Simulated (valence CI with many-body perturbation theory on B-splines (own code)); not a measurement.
The numbers below are computed, except where a source is named.
**Sensitivity of CI+MBPT for Og87+**

Method: relativistic CI+MBPT: three valence electrons over a frozen Dirac-Fock core [Ar] 3d10, radial functions for each j: 6 s, 6 p, 5 d, 3 f, 1 g, with the one-electron correlation potential Σ1, the two-electron term Σ2, the three-electron term Σ3, Breit, model QED; selected CI, second order for the rest, scaled by the run's own slope (own B-spline code, finite nucleus).

The last digits are not significant, and no measured levels were compared; by estimate large intervals hold to a few tenths of a per cent, small ones and those within an open d or f shell to about a per cent. The start configuration was taken from a lighter ion of the sequence.

The reference run has the lowest level (4s^2 4p1/2) J=1/2 and an ionisation energy of 9137.23 eV. Its largest variational space holds 2890 state functions.

Levels are named by their leading jj configuration (3d3/2^4 stands for four electrons in 3d with j = 3/2), which in mixed levels can hold well under half, so a name can repeat and another be missing. Letters in brackets count levels of one name in rising energy.

Changed runs:
A. scale of Σ1 1 → 0; scale of Σ2 1 → 0; three-electron term on → off
B. orbitals per symmetry with explicit Σ2 and valence Breit (the others get mean screening factors) 5 → 1
C. averaging of valence orbitals over low configurations on → off; QED terms on → off
D. correlating orbitals by l 3 3 3 2 1 → 2 2 1 1 0; natural orbitals for correlation on → off (bad on purpose)

Excitation energies of the reference run in cm⁻¹, and shifts in cm⁻¹:

```tsv
Level	Reference	A	B	C	D
(4s 4p1/2^2) J=1/2	1794080	+4247	+5.9	+55399	-233
(4s^2 4p3/2) J=3/2	10731400	-13144	+213	+834	-1285
(4s 4p1/2 4p3/2) J=3/2 [a]	12291200	-15189	+183	+55813	-2001
(4s 4p1/2 4p3/2) J=5/2	12432500	-11428	+36	+55835	-1744
(4s 4p1/2 4p3/2) J=3/2 [b]	12596900	-6276	+78	+54704	-1454
(4s 4p1/2 4p3/2) J=1/2	12622100	-3134	+97	+55792	-1409
(4s^2 4d3/2) J=3/2	13419000	+797	+124	+24232	-898
(4p1/2^2 4p3/2) J=3/2	14389900	-918	+136	+109327	-2009
(4s 4p1/2 4d3/2) J=3/2 [a]	14843100	-8739	+160	+78559	-2219
(4s 4p1/2 4d3/2) J=5/2	14986300	-5724	+29	+78034	-1807
(4s 4p1/2 4d3/2) J=1/2	15186400	+3771	+111	+78040	-1198
(4s^2 4d5/2) J=5/2	15196600	-4346	+187	+19887	-1216
Ionisation energy (eV)	9137.23	-3.57	+0.047	+2.59	-0.44
```

Run times: 5 timed runs behind this needed 27 to 39 s of wall time each (median 36 s), on one thread of Arm Neoverse N1. The hosts were shared with other jobs.
